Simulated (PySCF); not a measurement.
Spectrum to structure. Method: PySCF 2.14.0, density-fitted response routines, TDDFT CAM-B3LYP/def2-SVPD, vertical, gas phase, core orbitals frozen in the response. Geometries: PBE0-D3(BJ)/def2-SVP, one conformer each.

| state | E (eV) | λ (nm) | f |
| --- | --- | --- | --- |
| S1 | 5.70 | 217.4 | 0.0008 |
| S2 | 5.88 | 211.0 | 0.191 |
| S3 | 6.39 | 194.0 | 0.019 |
| S4 | 6.64 | 186.8 | 0.0008 |
| S5 | 6.92 | 179.2 | 0.067 |
| S6 | 7.02 | 176.7 | 0.0070 |
| S7 | 7.29 | 170.0 | 0.0004 |
| S8 | 7.42 | 167.1 | 0.0028 |
| S9 | 7.43 | 166.8 | 0.0006 |
| S10 | 7.96 | 155.9 | 0.028 |

Orbital energies (eV): HOMO-3 -11.53, HOMO-2 -11.25, HOMO-1 -9.38, HOMO -7.14, LUMO 1.33, LUMO+1 1.74, LUMO+2 1.92.

Problem. Which candidate is it? All have the formula C5H6O2.
A. `C=C=CC(=O)OC`
B. `c1occ(OC)c1`
C. `COC1=CC=CO1`

Solution. C. Its S1 lies at 5.70 eV; the nearest of the others has S1 at 6.02 eV. S1 is HOMO→LUMO (80%). Löwdin shares by element: HOMO carbon 60% or more, oxygen 16% or more (atoms not listed hold the other 24%); LUMO carbon 39% or more, oxygen 10% or more, hydrogen 9% or more (atoms not listed hold the other 42%). At the same level the other candidates give, for their lowest levels:
- `C=C=CC(=O)OC`: 5.16 eV (f 0.000); 5.58 eV (f 0.000); 6.17 eV (f 0.000); 6.44 eV (f 0.426); 7.24 eV (f 0.043); HOMO -9.42, LUMO -0.10 eV
- `COc1ccoc1`: 6.02 eV (f 0.109); 6.19 eV (f 0.013); 6.65 eV (f 0.007); 6.84 eV (f 0.057); 6.87 eV (f 0.015); T1 4.02 eV; HOMO -7.62, LUMO 1.34 eV

The values belong to the conformer `[CH3:1][O:2][c:3]1[cH:4][cH:5][cH:6][o:7]1`: C1–O2–C3–C4 180°.
Triplets come from the Tamm–Dancoff approximation.

Time and hardware: 3 timed runs behind this (TDDFT CAM-B3LYP/def2-SVPD; inputs of 13 atoms) needed 64 s to 2.9 min of wall time each, on one thread (processor not recorded).
